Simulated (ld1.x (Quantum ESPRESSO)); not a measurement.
# Scattering properties, ultrasoft potential for K

```json
{"Element": "K (Z = 19)", "Generator": "ld1.x (Quantum ESPRESSO) 7.5", "Type": "ultrasoft", "Functional": "PBE", "Relativity": "scalar-relativistic", "Frozen core": "[Ne]", "Valence charge": "9", "Reference configuration": "3s2 3p6 4s1 4p0", "Partial waves": "3s (bound): rcut 1.70, rcutus 2.05 bohr; 4s (bound): rcut 1.70, rcutus 2.05 bohr; 3p (bound): rcut 2.60, rcutus 2.75 bohr; 4p (bound, empty): rcut 2.60, rcutus 2.75 bohr; 3d channel at -0.15 Ry: rc 2.55 bohr", "Local potential": "the d channel", "Core correction": "Bessel-smoothed model core, default radius (core density twice the valence density)", "Augmentation charge": "built from norm-conserving waves at rcut, not smoothed further"}
```

The phase is arctan(r·u′/u) with u = r·R(r), unwrapped; energies in Ry, scanned from -5 to 5 Ry. A pole is an energy at which the radial function vanishes at the test radius. The pseudo phase is shifted by a multiple of π to meet the all-electron one at the reference energy, and phase errors are pseudo minus all-electron; the curves can meet again beyond the range given. Levels narrower than the energy grid can be missing from the lists of poles.

```json
{"channel": "s", "radius (bohr)": "3.00", "reference energy (Ry)": "-0.17", "poles, all-electron": "-2.56, 2.38", "poles, pseudo": "-2.60, 1.97", "unbroken range about the reference energy with phases within 0.05 rad": "not even at the reference energy", "phase error 1 Ry above the reference energy (rad)": "+0.311"}
{"channel": "p", "radius (bohr)": "3.00", "reference energy (Ry)": "-0.06", "poles, all-electron": "-1.28, 3.13", "poles, pseudo": "-2.25, -1.31, 2.00", "unbroken range about the reference energy with phases within 0.05 rad": "not even at the reference energy", "phase error 1 Ry above the reference energy (rad)": "+1.377"}
{"channel": "d", "radius (bohr)": "3.00", "reference energy (Ry)": "-0.15", "poles, all-electron": "0.64, 4.21", "poles, pseudo": "0.65", "unbroken range about the reference energy with phases within 0.05 rad": "not even at the reference energy", "phase error 1 Ry above the reference energy (rad)": "+0.020"}
```

A Bessel basis up to 400 Ry misses an occupied level by 0.17 Ry, so cutoffs and ghosts were not judged. Its overlap operator is not positive definite in a basis up to 400 Ry (lowest eigenvalue p -0.52), so the file is unfit for use: the generalised eigenproblem breaks down once the basis is large enough, and its test numbers describe a broken file. The potential misses its own reference levels by up to 0.7 eV.

Phases in the d channel:

```
E (Ry)  all-electron  pseudo
 -5.00         1.424   1.423
 -4.74         1.420   1.419
 -4.48         1.416   1.415
 -4.22         1.411   1.411
 -3.96         1.406   1.406
 -3.70         1.401   1.400
 -3.44         1.394   1.394
 -3.18         1.387   1.387
 -2.92         1.380   1.379
 -2.66         1.371   1.370
 -2.40         1.361   1.360
 -2.14         1.349   1.348
 -1.88         1.335   1.333
 -1.62         1.317   1.315
 -1.36         1.295   1.292
 -1.10         1.265   1.262
 -0.84         1.223   1.217
 -0.58         1.156   1.144
 -0.32         1.026   0.997
 -0.06         0.655   0.541
  0.20        -0.678  -0.842
  0.46        -1.405  -1.424
  0.72        -1.619  -1.608
  0.98        -1.743  -1.713
  1.24        -1.857  -1.801
  1.50        -2.010  -1.900
  1.76        -2.293  -2.040
  2.02        -2.945  -2.286
  2.28        -3.809  -2.796
  2.54        -4.232  -3.572
  2.80        -4.419  -4.075
  3.06        -4.521  -4.312
  3.32        -4.587  -4.439
  3.58        -4.633  -4.517
  3.84        -4.670  -4.571
  4.10        -4.700  -4.611
  4.36        -4.727  -4.642
  4.62        -4.753  -4.668
  4.88        -4.779  -4.690
```

The calculation behind this took 1.1 s of wall time on one thread (processor not recorded).
